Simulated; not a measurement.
All-electron atom: Am XXXIV in [Kr] 4d10 4f14 5s2 (the NIST ground configuration). Calculated with a radial shooting solver on a logarithmic mesh with Libxc functionals: Dirac Kohn-Sham, PBE, spin-unpolarised, spherical densities, finite nucleus; Fermi nuclear charge, rms radius 5.9048 fm.

Normalised radial functions P(r) = r R(r) (large component), r in bohr:

r          4f5/2
0.000784  0.0000
0.00116   0.0000
0.001717  0.0000
0.002541  0.0000
0.003761  0.0000
0.005521  0.0001
0.008171  0.0003
0.01209   0.0011
0.0179    0.0042
0.02649   0.0156
0.0392    0.0536
0.05801   0.1664
0.08585   0.4450
0.1271    0.9688
0.188     1.6022
0.2761    1.8601
0.4086    1.3847
0.6046    0.5635
0.8948    0.0940
1.324     0.0040
1.96      0.0000

4f5/2: eigenvalue -1395.2 eV, 0 radial nodes, <r> = 0.318 bohr, 90 % of the charge inside 0.486 bohr.

Run time: the run behind this took 0.17 s on one thread (processor not recorded).
